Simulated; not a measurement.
Problem. These are the eigenvalues of the occupied orbitals of an atom or ion with whole-number occupations (hartree). All-electron calculation, scalar-relativistic Kohn-Sham, PBEsol, spin-polarised, spherical densities, finite nucleus; Fermi nuclear charge, rms radius of each element as measured or else 0.836 A^(1/3) + 0.57 fm. Program: a radial shooting solver on a logarithmic mesh with Libxc functionals.

| orbital | eigenvalue |
|---|---|
| 1s | -3543.268 |
| 2s | -659.9217 |
| 2p | -564.8237 |
| 3s | -176.6679 |
| 3p | -149.6583 |
| 3d | -123.3538 |
| 4s | -57.02708 |
| 4p | -48.11011 |
| 4d | -38.17856 |
| 4f | -27.30592 |
| 5s | -25.33653 |

Which element is it, and in what charge state? The configuration may be excited. Open shells, if any, are filled with parallel spins first.

Solution. Z = 85, astatine, charge +23: At23+ in [Kr] 4d10 4f14 5s2. The list shows which subshells hold electrons but not how many an open one holds; the 1s level, -3543.3 hartree, gives Z - s = 84.2 by -(Z - s)^2/2, which with screening and relativity narrows Z to a few neighbours, and the depths of the outer levels then fix element, charge and occupations together.

The run behind this took 0.28 s (wall time) on one thread (processor not recorded).
